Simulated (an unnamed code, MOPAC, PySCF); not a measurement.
Al12Ge, neutral singlet in the gas phase. The multiplicity was assumed; other spin states weren't computed. The geometry has Ih symmetry (within 0.05 Å) and had no frequency check at the DFT level, so a distortion to lower symmetry isn't ruled out.

Cartesian coordinates (Å):
```xyz
13

Ge     0.0000     0.0000     0.0000
Al    -1.2796     2.0478     1.1524
Al     0.8437     2.4529    -0.6563
Al    -0.8343    -2.4553     0.6593
Al     1.6231    -1.4335     1.5715
Al    -1.6181     1.4421    -1.5688
Al     1.3480     1.3496     1.8763
Al    -0.7919    -0.3554     2.5309
Al     1.2704    -2.0518    -1.1556
Al    -1.3543    -1.3418    -1.8775
Al     0.7920     0.3557    -2.5309
Al     2.6290     0.2934    -0.4013
Al    -2.6281    -0.3038     0.3998
```
Charge 0, multiplicity 1.

All levels are single points at this geometry (B3LYP-D3(BJ)/def2-SVP); Pople sets use spherical d functions. Orbital energies aren't observables, and empty levels follow the basis.

HF/6-31G* in PySCF gives HOMO (eV) = -6.74.

**Question.** Estimate the HOMO (eV) from each of these levels: PBE-D3(BJ)/def2-SVPD in the unnamed code; PBE0-D3(BJ)/def2-SVPD in the unnamed code; B3LYP/6-31G* in PySCF; PBE/6-31G* in PySCF; AM1 in MOPAC; PM3 in MOPAC; PM6 in MOPAC; PM7 in MOPAC.

**Answer.** 
| level | HOMO (eV) |
|---|---|
| PBE-D3(BJ)/def2-SVPD in the unnamed code | -5.17 |
| PBE0-D3(BJ)/def2-SVPD in the unnamed code | -5.81 |
| B3LYP/6-31G* in PySCF | -5.47 |
| PBE/6-31G* in PySCF | -5.17 |
| AM1 in MOPAC | -6.83 |
| PM3 in MOPAC | -10.05 |
| PM6 in MOPAC | -6.47 |
| PM7 in MOPAC | -8.85 |
